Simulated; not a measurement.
The numbers below are computed, except where a source is named.
The dysprosium ion Dy8+, 58 electrons, occupied as [Kr] 4d10 4f8 5s2 5p2 (the NIST ground configuration). Level of theory: Dirac Kohn-Sham, relativistic LDA (MacDonald-Vosko exchange, VWN5 correlation), spin-unpolarised, spherical densities, finite nucleus; open shells fill j = l - 1/2 first; Fermi nuclear charge, rms radius 5.2218 fm (a radial shooting solver on a logarithmic mesh with Libxc functionals).

Unscreened Slater integrals over Kohn-Sham orbitals (eV). Large and small components are both included. Empty in this configuration: 5p3/2.

integral          value
F0(4f7/2,4f7/2)  34.384
F2(4f7/2,4f7/2)  16.686
F4(4f7/2,4f7/2)  10.535
F6(4f7/2,4f7/2)  7.5980
F0(4f7/2,4f5/2)  34.542
F2(4f7/2,4f5/2)  16.759
F4(4f7/2,4f5/2)  10.581
G2(4f7/2,4f5/2)  16.715
G4(4f7/2,4f5/2)  10.555
G6(4f7/2,4f5/2)  7.6125
F0(4f7/2,5p1/2)  22.802
G4(4f7/2,5p1/2)  3.2399
F0(4f7/2,5s1/2)  24.047
G3(4f7/2,5s1/2)  4.1884
F0(4f7/2,5p3/2)  21.961
F2(4f7/2,5p3/2)  7.6753
G2(4f7/2,5p3/2)  3.4825
G4(4f7/2,5p3/2)  2.8560
F0(4f5/2,4f5/2)  34.703
F2(4f5/2,4f5/2)  16.835
F4(4f5/2,4f5/2)  10.629
F0(4f5/2,5p1/2)  22.843
G2(4f5/2,5p1/2)  3.9588
F0(4f5/2,5s1/2)  24.094
G3(4f5/2,5s1/2)  4.1267
F0(4f5/2,5p3/2)  21.998
F2(4f5/2,5p3/2)  7.6272
G2(4f5/2,5p3/2)  3.4194
G4(4f5/2,5p3/2)  2.8119
F0(5p1/2,5p1/2)  19.200
F0(5p1/2,5s1/2)  19.835
G1(5p1/2,5s1/2)  13.777
F0(5p1/2,5p3/2)  18.745
G2(5p1/2,5p3/2)  10.130
F0(5s1/2,5s1/2)  20.559
F0(5s1/2,5p3/2)  19.317
G1(5s1/2,5p3/2)  12.997
F0(5p3/2,5p3/2)  18.334
F2(5p3/2,5p3/2)  10.019

Timing: the run behind this took 0.13 s (wall time) on one thread (processor not recorded).
